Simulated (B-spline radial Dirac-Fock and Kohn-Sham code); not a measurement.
**X-ray lines that fill the 3d3/2 vacancy in Fm³⁺**

System: fermium as Fm³⁺, configuration [Rn] 5f11, inside a Watson sphere of charge -3 and radius 2.2 Å (a model of the Madelung potential; inside it an electron's potential energy is raised by 19.6 eV).

Method: a relativistic independent-particle model: LDA orbitals of the hole state, radiative multipoles to third order, Auger rates from the Coulomb interaction with a continuum orbital, Dirac-Fock energies. Computed with a radial finite-basis atomic code.

```
       line  multipole  energy (eV)  width (meV)  share (%)
Mζ2 (M4-N2)         E1       2995.4         12.5       3.91
      M4-N3         E1       3370.4        0.964      0.302
 Mβ (M4-N6)         E1            –          276       86.5
      M4-O2         E1       4381.5         3.08      0.964
      M4-O3         E1       4476.9        0.240     0.0751
      M4-P2         E1       4721.0        0.543      0.170
      M4-O6         E1       4751.3         25.5       7.99
```

The listed lines hold 99.9 % of the radiative rate. A dash stands for an energy that rests on an unreliable hole state. The radiative width is 0.319 eV in the length form and 0.322 eV in the velocity form; the two differ because the transition energies are not eigenvalue differences of the potential that gave the orbitals.
